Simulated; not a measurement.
Species: the rhenium ion Re+. Configuration: [Xe] 4f14 5d(up 4, down 1) 6s(up 0.5, down 0.5) (fractional occupations, a model configuration). Calculated with a radial shooting solver on a logarithmic mesh with Libxc functionals: non-relativistic Kohn-Sham, PBE, spin-polarised, spherical densities, point nucleus; relativity is left out, which matters for an element this heavy.

Normalised radial functions P(r) = r R(r), r in bohr:

r	5d down
0.0009077	0.0000
0.001444	0.0000
0.002278	0.0000
0.003623	0.0001
0.005715	0.0004
0.00909	0.0016
0.01434	0.0056
0.02281	0.0185
0.03599	0.0527
0.05724	0.1271
0.0903	0.2225
0.1436	0.2120
0.2266	-0.0640
0.3604	-0.3636
0.5686	-0.1083
0.8971	0.5243
1.427	0.8038
2.251	0.5722
3.58	0.2301
5.649	0.0453
8.984	0.0026

5d down: eigenvalue -12.884 eV, 2 radial nodes at r = 0.209, 0.618 bohr, <r> = 1.82 bohr, 90 % of the charge inside 2.87 bohr.

Run time: the calculation behind this took 0.33 s of wall time on one thread (processor not recorded).
